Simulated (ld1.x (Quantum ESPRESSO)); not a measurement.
# LDA (PZ) TM dataset for gadolinium, scalar-relativistic all-electron reference.

The input file (ld1.x (Quantum ESPRESSO) 7.5):

```
&input
   title='Gd', zed=64., rel=1, dft='PZ', iswitch=3,
   config='[Xe] 4f7 5d1 6s2 6p0',
   nld=4, rlderiv=3.85, eminld=-4.0, emaxld=5.0, deld=0.02
 /
 &inputp
   pseudotype=2, tm=.true., lloc=3,
   nlcc=.true.,
   file_pseudopw='Gd.UPF', file_wfcaegen='ae.wfc', file_wfcncgen='nc.wfc', file_beta='beta', file_chi='chi'
 /
4
6S  1  0   2.00   0.00  3.15  3.15  0.0
5P  2  1   6.00   0.00  1.40  1.40  0.0
5D  3  2   1.00   0.00  3.55  3.55  0.0
4F  4  3   7.00   0.00  0.65  0.65  0.0
 &test
   configts(1)='4f7 5p6 5d1 6s2 6p0'
 /
```

Command:

```bash
ld1.x < Gd.in > Gd.out
```

The program printed (shortened: banner, matrices, multipoles, cross overlaps and the repeated all-electron block are left out):

```
Program LD1 v.7.5
     --------------------------- All-electron run ----------------------------

     Gd
     scalar relativistic calculation

     atomic number is 64.00
     dft =PZ   lsd =0 sic =0 latt =0  beta=0.20 tr2=1.0E-14
     Exchange-correlation= PZ
                           (   1   1   0   0   0   0   0)
     mesh =1263 r(mesh) = 101.10069 a.u. xmin = -7.00 dx = 0.01250
     1 Ry =  13.60569312 eV, c = 137.03599908

     n l     nl                  e(Ry)          e(Ha)          e(eV)
     1 0     1S 1( 2.00)     -3679.1661     -1839.5830    -50057.6048
     2 0     2S 1( 2.00)      -607.5625      -303.7813     -8266.3090
     2 1     2P 1( 6.00)      -540.8948      -270.4474     -7359.2493
     3 0     3S 1( 2.00)      -134.6536       -67.3268     -1832.0551
     3 1     3P 1( 6.00)      -114.0014       -57.0007     -1551.0681
     4 0     4S 1( 2.00)       -27.0832       -13.5416      -368.4856
     4 1     4P 1( 6.00)       -20.2712       -10.1356      -275.8031
     3 2     3D 1(10.00)       -86.6799       -43.3400     -1179.3402
     5 0     5S 1( 2.00)        -3.6650        -1.8325       -49.8647
     5 1     5P 1( 6.00)        -2.0109        -1.0055       -27.3597
     4 2     4D 1(10.00)       -10.8465        -5.4233      -147.5748
     4 3     4F 1( 7.00)        -0.6541        -0.3271        -8.8997
     5 2     5D 1( 1.00)        -0.1979        -0.0990        -2.6929
     6 0     6S 1( 2.00)        -0.3142        -0.1571        -4.2748
     6 1     6P 1( 0.00)        -0.1025        -0.0513        -1.3946

     final scf error:  7.9E-15 reached in  28 iterations

     Etot =  -22527.135961 Ry,  -11263.567981 Ha, -306497.298827 eV

     Ekin =   24185.782475 Ry,   12092.891237 Ha,  329064.334288 eV
     Encl =  -54967.718042 Ry,  -27483.859021 Ha, -747873.903351 eV
     Eh   =    8736.690301 Ry,    4368.345151 Ha,  118868.727152 eV
     Exc  =    -481.890695 Ry,    -240.945348 Ha,   -6556.456916 eV

     normalization and overlap integrals

     s(1S/1S) =  1.000000  <r> =   0.0219  <r2> =    0.0007  r(max) =   0.0140
     s(2S/2S) =  1.000000  <r> =   0.0933  <r2> =    0.0103  r(max) =   0.0794
     s(2P/2P) =  1.000000  <r> =   0.0824  <r2> =    0.0083  r(max) =   0.0642
     s(3S/3S) =  1.000000  <r> =   0.2447  <r2> =    0.0684  r(max) =   0.2239
     s(3P/3P) =  1.000000  <r> =   0.2432  <r2> =    0.0685  r(max) =   0.2212
     s(4S/4S) =  1.000000  <r> =   0.5531  <r2> =    0.3454  r(max) =   0.5174
     s(4P/4P) =  1.000000  <r> =   0.5855  <r2> =    0.3900  r(max) =   0.5372
     s(3D/3D) =  1.000000  <r> =   0.2213  <r2> =    0.0575  r(max) =   0.1811
     s(5S/5S) =  1.000000  <r> =   1.3313  <r2> =    1.9951  r(max) =   1.1956
     s(5P/5P) =  1.000000  <r> =   1.5622  <r2> =    2.7765  r(max) =   1.3547
     s(4D/4D) =  1.000000  <r> =   0.6362  <r2> =    0.4697  r(max) =   0.5577
     s(4F/4F) =  1.000000  <r> =   0.8655  <r2> =    0.9885  r(max) =   0.5647
     s(5D/5D) =  1.000000  <r> =   2.8265  <r2> =    9.8750  r(max) =   1.9711
     s(6S/6S) =  1.000000  <r> =   3.9476  <r2> =   17.7174  r(max) =   3.3321
     s(6P/6P) =  1.000000  <r> =   5.5386  <r2> =   35.3255  r(max) =   4.5545

     ------------------------ End of All-electron run ------------------------

     --------------------- Generating NC pseudopotential ---------------------

      Generating local pot.: lloc=3, matching radius rcloc =   0.6500

      Computing core charge for nlcc:

       r > 0.86 : true rho core
       r < 0.86 : rho core = a sin(br)/r    a=  32.72  b=   3.04

      Integrated core pseudo-charge :  13.93

      Wfc   6S  rcut= 3.130  Using Troullier-Martins method

      Wfc   5P  rcut= 1.407  Using Troullier-Martins method

      Wfc   5D  rcut= 3.547  Using Troullier-Martins method

     ------------------- End of pseudopotential generation -------------------

     Computing logarithmic derivative in   3.84736

       Warning: n=3, l=1 expected 1 nodes, found 2
       Setting wfc to zero for this iteration
       (This warning will only be printed once per wavefunction)

     Computing logarithmic derivative in   3.84736
     Computing the partial wave expansion
     R is outside the sphere for l=    0 j= 0.00
     R is outside the sphere for l=    1 j= 0.00
     R is outside the sphere for l=    2 j= 0.00
       no projector for channel:   3

     ---------------------- Testing the pseudopotential ----------------------

     Gd
     scalar relativistic calculation

     atomic number is 64.00   valence charge is 16.00
     dft =PZ   lsd =0 sic =0 latt =0  beta=0.20 tr2=1.0E-14
     mesh =1263 r(mesh) = 101.10069 xmin = -7.00 dx = 0.01250

     n l     nl             e AE (Ry)        e PS (Ry)    De AE-PS (Ry)
     4 3     4F   1( 7.00)       -0.65411       -0.65264       -0.00148
     2 1     5P   1( 6.00)       -2.01090       -2.01092        0.00002
     3 2     5D   1( 1.00)       -0.19792       -0.19792        0.00000
     1 0     6S   1( 2.00)       -0.31419       -0.31419        0.00000
     3 1     6P   1( 0.00)       -0.10250       -0.10250        0.00000

     eps = 8.1E-15  iter = 15

     Etot =  -22527.135961 Ry,  -11263.567981 Ha, -306497.298827 eV
     Etotps =  -201.923735 Ry,    -100.961868 Ha,   -2747.312377 eV

     Ekin =     285.260510 Ry,     142.630255 Ha,    3881.166960 eV
     Encl =    -600.636051 Ry,    -300.318025 Ha,   -8172.069788 eV
     Ehrt =     157.806260 Ry,      78.903130 Ha,    2147.063550 eV
     Ecxc =     -58.843847 Ry,     -29.421924 Ha,    -800.611325 eV
     (Ecc =     -29.714141 Ry,     -14.857071 Ha,    -404.281488 eV)
     Epseu=      14.489392 Ry,       7.244696 Ha,     197.138225 eV

     ---------------------- End of pseudopotential test ----------------------
```

A Bessel basis up to 400 Ry misses an occupied level by 0.09 Ry, so cutoffs were not judged. Note: ghost states, extra bound levels that the all-electron valence spectrum of the same l lacks: s at -2070.8 eV, p at -1187.0 eV, s at -581.2 eV, d at -483.7 eV, s at -62.5 eV (other channels not judged).

Generation and configuration tests took about 3.1 s on one core of a shared server CPU.

Transferability test of the new file with ld1.x, input:

```
&input
   title='Gd', zed=64., rel=1, dft='PZ', iswitch=2,
   config='[Xe] 4f7 5d1 6s2 6p0'
 /
 &test
   file_pseudo='Gd.UPF', nconf=10,
   configts(1)='4f7 5p6 5d1 6s2 6p0',
   configts(2)='4f7 5p6 5d1 6s1 6p0',
   configts(3)='4f7 5p6 5d1 6s0 6p0',
   configts(4)='4f7 5p6 5d0 6s0 6p0',
   configts(5)='4f7 5p6 5d2 6s0 6p0',
   configts(6)='4f7 5p6 5d0 6s2 6p0',
   configts(7)='4f7 5p6 5d1 6s1.5 6p0',
   configts(8)='4f7 5p6 5d1 6s0 6p2',
   configts(9)='4f7 5p6 5d1 6s2 6p0', lsdts(9)=1,
   configts(10)='4f7 5p6 5d1 6s1 6p0', lsdts(10)=1
 /
```

```bash
ld1.x < Gd.test.in > Gd.test.out
```

Pseudopotential blocks of its output, shortened (energy terms left out; the distinct warnings before each block abridged to one line each):

```
     Warning: n=3, l=1 expected 1 nodes, found 2
     ---------------------- Testing the pseudopotential ----------------------

     n l     nl             e AE (Ry)        e PS (Ry)    De AE-PS (Ry)
     4 3     4F   1( 7.00)       -0.65411       -0.65264       -0.00148
     2 1     5P   1( 6.00)       -2.01090       -2.01092        0.00002
     3 2     5D   1( 1.00)       -0.19792       -0.19792        0.00000
     1 0     6S   1( 2.00)       -0.31419       -0.31420        0.00000
     3 1     6P   1( 0.00)       -0.10250       -0.10250        0.00000

     eps = 7.9E-16  iter = 16

     Etot =  -22527.135961 Ry,  -11263.567981 Ha, -306497.298826 eV
     Etotps =  -201.923735 Ry,    -100.961868 Ha,   -2747.312375 eV

     ---------------------- End of pseudopotential test ----------------------

          ---------------------- Testing the pseudopotential ----------------------

     n l     nl             e AE (Ry)        e PS (Ry)    De AE-PS (Ry)
     4 3     4F   1( 7.00)       -1.12630       -1.11753       -0.00877  !
     2 1     5P   1( 6.00)       -2.48205       -2.47861       -0.00344
     3 2     5D   1( 1.00)       -0.63556       -0.63459       -0.00096
     1 0     6S   1( 1.00)       -0.70195       -0.70211        0.00016
     3 1     6P   1( 0.00)       -0.43288       -0.43288        0.00000

     eps = 9.5E-15  iter = 16

     Etot =  -22526.632072 Ry,  -11263.316036 Ha, -306490.443061 eV
     Etotps =  -201.419668 Ry,    -100.709834 Ha,   -2740.454194 eV
     dEtot_ae =       0.503889 Ry
     dEtot_ps =       0.504067 Ry,   Delta E=      -0.000178 Ry

     ---------------------- End of pseudopotential test ----------------------

          Warning: n=1, l=0 expected 0 nodes, found 1
     ---------------------- Testing the pseudopotential ----------------------

     n l     nl             e AE (Ry)        e PS (Ry)    De AE-PS (Ry)
     4 3     4F   1( 7.00)       -1.67498       -1.65510       -0.01989  !
     2 1     5P   1( 6.00)       -3.02692       -3.01946       -0.00746  !
     3 2     5D   1( 1.00)       -1.13244       -1.13070       -0.00174
     1 0     6S   1( 0.00)       -1.11761       -1.11761        0.00000
     3 1     6P   1( 0.00)       -0.78848       -0.78848        0.00000

     eps = 1.6E-15  iter = 12

     Etot =  -22525.722393 Ry,  -11262.861196 Ha, -306478.066248 eV
     Etotps =  -200.509015 Ry,    -100.254508 Ha,   -2728.064131 eV
     dEtot_ae =       1.413568 Ry
     dEtot_ps =       1.414720 Ry,   Delta E=      -0.001151 Ry

     ---------------------- End of pseudopotential test ----------------------

          ---------------------- Testing the pseudopotential ----------------------

     n l     nl             e AE (Ry)        e PS (Ry)    De AE-PS (Ry)
     4 3     4F   1( 7.00)       -2.50124       -2.46725       -0.03399  !
     2 1     5P   1( 6.00)       -3.82684       -3.81554       -0.01130  !
     3 2     5D   1( 0.00)       -1.82877       -1.82154       -0.00723  !
     1 0     6S   1( 0.00)       -1.65541       -1.99111        0.33571  !
     3 1     6P   1( 0.00)       -1.24837       -1.24837        0.00000

     eps = 8.5E-15  iter = 16

     Etot =  -22524.248997 Ry,  -11262.124498 Ha, -306458.019673 eV
     Etotps =  -199.039458 Ry,     -99.519729 Ha,   -2708.069784 eV
     dEtot_ae =       2.886965 Ry
     dEtot_ps =       2.884277 Ry,   Delta E=       0.002687 Ry

     ---------------------- End of pseudopotential test ----------------------

          ---------------------- Testing the pseudopotential ----------------------

     n l     nl             e AE (Ry)        e PS (Ry)    De AE-PS (Ry)
     4 3     4F   1( 7.00)       -0.97905       -0.96581       -0.01323  !
     2 1     5P   1( 6.00)       -2.34232       -2.33589       -0.00642  !
     3 2     5D   1( 2.00)       -0.53940       -0.53934       -0.00006
     1 0     6S   1( 0.00)       -0.64018       -0.64183        0.00165
     3 1     6P   1( 0.00)       -0.38763       -0.38763        0.00000

     eps = 6.0E-16  iter = 13

     Etot =  -22526.547760 Ry,  -11263.273880 Ha, -306489.295946 eV
     Etotps =  -201.333796 Ry,    -100.666898 Ha,   -2739.285848 eV
     dEtot_ae =       0.588201 Ry
     dEtot_ps =       0.589939 Ry,   Delta E=      -0.001738 Ry

     ---------------------- End of pseudopotential test ----------------------

          BEWARE! Errors in PS-KS equations
     Warning: n=2, l=1 expected 0 nodes, found 1
     Warning: n=3, l=2 expected 0 nodes, found 2
     ---------------------- Testing the pseudopotential ----------------------

     n l     nl             e AE (Ry)        e PS (Ry)    De AE-PS (Ry)
     4 3     4F   1( 7.00)       -1.29459       -2.46725        1.17266  !
     2 1     5P   1( 6.00)       -2.63898       -3.81554        1.17656  !
     3 2     5D   1( 0.00)       -0.74377       -0.74377        0.00000
     1 0     6S   1( 2.00)       -0.76576       -0.79476        0.02900  !
     3 1     6P   1( 0.00)       -0.47691       -0.47691        0.00000

     eps = 5.1E-15  iter = 66

     Etot =  -22526.676932 Ry,  -11263.338466 Ha, -306491.053420 eV
     Etotps =  -200.628980 Ry,    -100.314490 Ha,   -2729.696333 eV
     dEtot_ae =       0.459029 Ry
     dEtot_ps =       1.294755 Ry,   Delta E=      -0.835726 Ry

     ---------------------- End of pseudopotential test ----------------------

          ---------------------- Testing the pseudopotential ----------------------

     n l     nl             e AE (Ry)        e PS (Ry)    De AE-PS (Ry)
     4 3     4F   1( 7.00)       -0.87904       -0.87445       -0.00459
     2 1     5P   1( 6.00)       -2.23562       -2.23408       -0.00154
     3 2     5D   1( 1.00)       -0.40754       -0.40712       -0.00042
     1 0     6S   1( 1.50)       -0.50201       -0.50203        0.00002
     3 1     6P   1( 0.00)       -0.26104       -0.26104        0.00000

     eps = 9.4E-15  iter = 17

     Etot =  -22526.932546 Ry,  -11263.466273 Ha, -306494.531228 eV
     Etotps =  -201.720272 Ry,    -100.860136 Ha,   -2744.544118 eV
     dEtot_ae =       0.203415 Ry
     dEtot_ps =       0.203463 Ry,   Delta E=      -0.000048 Ry

     ---------------------- End of pseudopotential test ----------------------

          BEWARE! Errors in PS-KS equations
     ---------------------- Testing the pseudopotential ----------------------

     n l     nl             e AE (Ry)        e PS (Ry)    De AE-PS (Ry)
     4 3     4F   1( 7.00)       -0.83874       -2.46725        1.62851  !
     2 1     5P   1( 6.00)       -2.19382       -3.81554        1.62172  !
     3 2     5D   1( 1.00)       -0.34383       -0.44900        0.10517  !
     1 0     6S   1( 0.00)       -0.41861       -0.41861        0.00000
     3 1     6P   1( 2.00)       -0.18127       -0.18127        0.00000

     eps = 7.9E-15  iter = 31

     Etot =  -22526.687561 Ry,  -11263.343781 Ha, -306491.198035 eV
     Etotps =  -199.850992 Ry,     -99.925496 Ha,   -2719.111267 eV
     dEtot_ae =       0.448400 Ry
     dEtot_ps =       2.072743 Ry,   Delta E=      -1.624343 Ry

     ---------------------- End of pseudopotential test ----------------------

          ---------------------- Testing the pseudopotential ----------------------

     n l     nl             e AE (Ry)        e PS (Ry)    De AE-PS (Ry)
     4 3     4F   1( 7.00)       -0.77346       -0.78990        0.01644  !
     2 1     5P   1( 3.00)       -2.07312       -2.06961       -0.00351
     3 2     5D   1( 1.00)       -0.22616       -0.22336       -0.00280
     1 0     6S   1( 1.00)       -0.32855       -0.32533       -0.00322
     3 1     6P   1( 0.00)       -0.10917       -0.10917        0.00000
     4 3     4F   2( 0.00)       -0.40218       -0.28502       -0.11716  !
     2 1     5P   2( 3.00)       -1.89268       -1.88668       -0.00601  !
     3 2     5D   2( 0.00)       -0.14992       -0.15179        0.00187
     1 0     6S   2( 1.00)       -0.29025       -0.29496        0.00471
     3 1     6P   2( 0.00)       -0.09199       -0.11959        0.02760  !

     eps = 8.8E-15  iter = 24

     Etot =  -22527.806711 Ry,  -11263.903355 Ha, -306506.424843 eV
     Etotps =  -202.834359 Ry,    -101.417179 Ha,   -2759.702041 eV
     dEtot_ae =      -0.670750 Ry
     dEtot_ps =      -0.910624 Ry,   Delta E=       0.239874 Ry

     ---------------------- End of pseudopotential test ----------------------

          ---------------------- Testing the pseudopotential ----------------------

     n l     nl             e AE (Ry)        e PS (Ry)    De AE-PS (Ry)
     4 3     4F   1( 7.00)       -1.24470       -1.25575        0.01105  !
     2 1     5P   1( 3.00)       -2.54444       -2.53980       -0.00464
     3 2     5D   1( 1.00)       -0.67537       -0.67388       -0.00149
     1 0     6S   1( 1.00)       -0.73451       -0.73225       -0.00226
     3 1     6P   1( 0.00)       -0.45579       -0.45579        0.00000
     4 3     4F   2( 0.00)       -0.86877       -0.74771       -0.12106  !
     2 1     5P   2( 3.00)       -2.35303       -2.34503       -0.00800  !
     3 2     5D   2( 0.00)       -0.55079       -0.55245        0.00166
     1 0     6S   2( 0.00)       -0.62699       -0.63398        0.00700  !
     3 1     6P   2( 0.00)       -0.37378       -0.37378        0.00000

     eps = 7.9E-15  iter = 15

     Etot =  -22527.344793 Ry,  -11263.672396 Ha, -306500.140128 eV
     Etotps =  -202.366680 Ry,    -101.183340 Ha,   -2753.338952 eV
     dEtot_ae =      -0.208832 Ry
     dEtot_ps =      -0.442945 Ry,   Delta E=       0.234113 Ry

     ---------------------- End of pseudopotential test ----------------------
```
